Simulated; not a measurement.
One change: `CO[SiH](C#N)OC` becomes `C#C[SiH](OC)OC`.

PBE0-D4/def2-TZVP geometries, multiplicity 1. Each molecule was computed in one conformer, which needn't be the lowest.

```tsv
property	`CO[SiH](C#N)OC`
HOMO–LUMO gap (PBE0/def2-TZVPP) / eV	8.20
LUMO energy (PBE0/def2-TZVPP) / eV	-0.71
HOMO energy (ωB97M-V/def2-TZVPP) / eV	-11.30
HOMO–LUMO gap (PBE/def2-TZVPP) / eV	5.62
HOMO energy (PBE0/def2-TZVPP) / eV	-8.91
LUMO energy (PBE/def2-TZVPP) / eV	-1.68
```

Question: Give the same properties after the change, and the shifts. (Best estimate.)

Answer: the program gave:
```tsv
property	`C#C[SiH](OC)OC`	shift
HOMO–LUMO gap (PBE0/def2-TZVPP) / eV	8.11	-0.09
LUMO energy (PBE0/def2-TZVPP) / eV	-0.19	0.52
HOMO energy (ωB97M-V/def2-TZVPP) / eV	-10.62	0.68
HOMO–LUMO gap (PBE/def2-TZVPP) / eV	5.62	0.00
HOMO energy (PBE0/def2-TZVPP) / eV	-8.30	0.61
LUMO energy (PBE/def2-TZVPP) / eV	-1.15	0.53
```

With PBE0 the HOMO rises by 0.61 eV and the LUMO rises by 0.52 eV, so the gap narrows by about 0.09 eV. PBE moves the HOMO by 0.53 eV and ωB97M-V by 0.68 eV.

Positive LUMOs are unbound, so they and the gaps depend on the basis.

Wall times of runs on species here (14 to 15 atoms): PBE0-D4/def2-TZVPP single point (2 runs), 2.8 to 3.6 s each; wB97M-V/def2-TZVPP single point (2 runs), 3.8 to 4.5 s each; PBE0-D4/def2-TZVP relaxation (2 runs), 21 to 25 s each. They ran on one NVIDIA H100 GPU, with 2 threads of AMD EPYC 7R13. The hosts and some GPUs were shared, and the program was a development build.
